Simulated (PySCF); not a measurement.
Screening by computed properties: pick the candidate that meets the target.

Each SMILES stands for a single optimised conformer of the isolated species, non-relativistic unless stated. Electronic properties by PySCF.

The conformers computed, where there is a choice (atom-mapped SMILES and torsion angles):
- `[CH3:1][CH2:2][O:3][CH2:4][CH2:5][CH:6]=[O:7]`: C1–C2–O3–C4 -179°, C2–O3–C4–C5 180°, O3–C4–C5–C6 179°, C4–C5–C6–O7 0°
- `[CH3:1][O:2][C:3]1=[CH:4][CH2:5][CH2:6][CH:7]=[CH:8]1`: C1–O2–C3–C4 -1°
- `[O:1]=[C:2]([CH:3]1[CH2:4][CH2:5]1)[CH:6]1[CH2:7][CH2:8]1`: O1–C2–C3–C4 31°, O1–C2–C6–C7 -35°
- `[CH3:1][S+:2]([CH3:3])[BH2-:4][S:5][C:6]([F:7])([F:8])[F:9]`: C1–S2–B4–S5 -62°, S2–B4–S5–C6 -81°, B4–S5–C6–F7 -65°

The conformers of `CC[C@@H]1CC[CH2][AlH]1` aren't listed.

Question: Wanted: electronic spatial extent ⟨r²⟩ about the centre of nuclear charge above 1200 bohr² (B3LYP/def2-SVPD) and HOMO energy above -7.2 eV (B3LYP/def2-SVPD), at PBE0-D3(BJ)/def2-SVP geometries. Which candidate meets both?
A. `O=C(C1CC1)C1CC1`
B. `[F][Mg][F]`
C. `COC1=CCCC=C1`
D. `C[S+](C)[BH2-]SC(F)(F)F`
E. `CCOCCC=O`

Answer: D. Computed values:
```csv
species,electronic spatial extent ⟨r²⟩ about the centre of nuclear charge,HOMO energy
[F][Mg][F],247 bohr²,-10.04 eV
COC1=CCCC=C1,1045 bohr²,-5.66 eV
O=C(C1CC1)C1CC1,1109 bohr²,-7.03 eV
CCOCCC=O,1265 bohr²,-7.37 eV
C[S+](C)[BH2-]SC(F)(F)F,1961 bohr²,-6.74 eV
```

Question: Wanted: lowest singlet excitation above 5 eV (TDDFT B3LYP/def2-SVPD) and static isotropic polarisability below 93 au (B3LYP/def2-SVPD), at PBE0-D3(BJ)/def2-SVP geometries. Which candidate meets both?
A. `[F][Mg][F]`
B. `C1C=CC(OC)=CC1`
C. `C[S+](C)[BH2-]SC(F)(F)F`
D. `CCOCCC=O`
E. `CC[C@@H]1CC[CH2][AlH]1`

Answer: A. Computed values:
```csv
species,lowest singlet excitation,static isotropic polarisability
CC[C@@H]1CC[CH2][AlH]1,4.21 eV,98.8 au
CCOCCC=O,4.36 eV,71.9 au
C1C=CC(OC)=CC1,4.47 eV,87.9 au
C[S+](C)[BH2-]SC(F)(F)F,5.45 eV,100.4 au
[F][Mg][F],6.66 eV,18.1 au
```

Question: Wanted: smallest rotational constant above 1 GHz (PBE0-D3(BJ)/def2-SVP) and dipole moment below 0.5 D (B3LYP/def2-SVPD), at PBE0-D3(BJ)/def2-SVP geometries. Which candidate meets both?
A. `COC1=CCCC=C1`
B. `[F][Mg][F]`
C. `C[S+](C)[BH2-]SC(F)(F)F`
D. `C(C)OCCC=O`

Answer: B. Computed values:
| species | smallest rotational constant | dipole moment |
| --- | --- | --- |
| C[S+](C)[BH2-]SC(F)(F)F | 0.594 GHz | 6.70 D |
| C(C)OCCC=O | 0.899 GHz | 1.85 D |
| COC1=CCCC=C1 | 1.169 GHz | 0.97 D |
| [F][Mg][F] | 4.330 GHz | 0.00 D |

Wall times: PBE0-D3(BJ)/def2-SVP geometry optimisation (4 runs, 3 to 18 atoms), 4.8 s to 3 min each; TDDFT B3LYP/def2-SVPD (6 runs, 3 to 20 atoms), 2 s to 3.2 min each. They ran on one thread of Arm Neoverse V2 or Intel Xeon Platinum 8259CL (where recorded). Each time covers all that its run computed. Some hosts were shared with other jobs, which can slow a run.
